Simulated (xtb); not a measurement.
Here is a job for xtb.
```
$ xtb mol.xyz --gfn 2 --uhf 2 --alpb ch2cl2 --json

# file mol.xyz
16

C      2.03104226    -0.19024570    -0.01838659
N      0.72292954     0.36849657     0.13553312
C      0.15333053     1.02961534    -1.01057281
C     -1.34229078     1.06610704    -0.71635767
C     -1.56565952    -0.28394012    -0.04370861
C     -0.30359908    -0.44412037     0.82009422
O      0.07826639    -1.60060551     1.23640014
H      2.72082041     0.61710788    -0.27175171
H      2.08313516    -0.94873185    -0.81071744
H      2.31644692    -0.65719326     0.92299552
H      0.35213405     0.47039376    -1.93782013
H      0.60596952     2.02155965    -1.11330021
H     -1.56664296     1.87057029    -0.01641746
H     -1.94274457     1.19642407    -1.61502891
H     -2.44559987    -0.31600422     0.59745295
H     -1.64709703    -1.09325533    -0.78175677
```

Problem. Give the total energy at the level GFN2-xTB with ALPB(ch2cl2) (xtb 6.7.1).

Solution. -22.1617 Eh

Problem. Predict the dipole moment from GFN2-xTB with ALPB(ch2cl2).

Solution. 5.92 D

Problem. What partial charges in atom order does GFN2-xTB with ALPB(ch2cl2) give?

Solution. C1 -0.04, N2 -0.06, C3 0.00, C4 -0.06, C5 -0.05, C6 0.11, O7 -0.46, H8 0.08, H9 0.06, H10 0.08, H11 0.06, H12 0.08, H13 0.06, H14 0.06, H15 0.05, H16 0.04
